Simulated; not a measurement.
Reactions of `[F][Al]([F])[CH]1CC1`.

Calculated with an electronic-structure code (gas phase, PBE0-D4/def2-TZVP geometries, no zero-point term in ΔE). CCSD(T)/CBS is the MP2 limit (def2-TZVPP, def2-QZVPP) plus CCSD(T) − MP2 in def2-TZVPP, frozen cores. This one scheme is used for every species. Functionals use def2-TZVPP. B3LYP here is the variant with VWN-RPA as its local correlation; programs differ in this. For Br outer-core shells are correlated without core-valence functions, which leaves a few kJ/mol of doubt a bond. Scalar relativity is left out up to krypton. One conformer a species, not always the lowest.

| reaction | CCSD(T)/CBS(def2) (kJ/mol) |
| --- | --- |
| `[F][Al]([F])[CH]1CC1` + `NS` → `[F][Al]([F])[SH]` + `NC1CC1` | ? |
| `[F][Al]([F])[CH]1CC1` + H₂O → `OC1CC1` + `[F][AlH][F]` | 93 |
| `[F][Al]([F])[CH]1CC1` + `CC[SiH2]C` → `C[CH2][Al]([F])[F]` + `C[SiH2]C1CC1` | 4 |
| `[F][Al]([F])[CH]1CC1` + CH₃SH → `C[S][Al]([F])[F]` + `C1CC1` | -92 |
| `[F][Al]([F])[CH]1CC1` + HBr → `[F][Al]([F])[Br]` + `C1CC1` | -142 |
| `[F][Al]([F])[CH]1CC1` + SiH₄ → `[F][Al]([F])[SiH3]` + `C1CC1` | 1 |
| `[F][Al]([F])[CH]1CC1` + `N=C=O` → `O=C=[N][Al]([F])[F]` + `C1CC1` | ? |
| `[F][Al]([F])[CH]1CC1` + CH₄ → `CC1CC1` + `[F][AlH][F]` | 50 |

Task: Fill in the missing values. (Estimate.)

Result: the program gave: `[F][Al]([F])[CH]1CC1` + `NS` → `[F][Al]([F])[SH]` + `NC1CC1`: -140.7 kJ/mol; `[F][Al]([F])[CH]1CC1` + `N=C=O` → `O=C=[N][Al]([F])[F]` + `C1CC1`: -124.5 kJ/mol.

Largest T1 diagnostic: 0.018, for `N=C=O`.

Wall-clock times of runs on species here (2 to 15 atoms): PBE0-D4/def2-TZVPP single point (21 runs), 0.2 to 7.5 s each; PBE0-D4/def2-TZVP vibrational analysis (19 runs), 0.8 s to 4.4 min each. They ran on 2 to 4 threads of various AMD EPYC, Arm Neoverse and Intel Xeon processors (where recorded). Some hosts were shared, and the program was a development build.
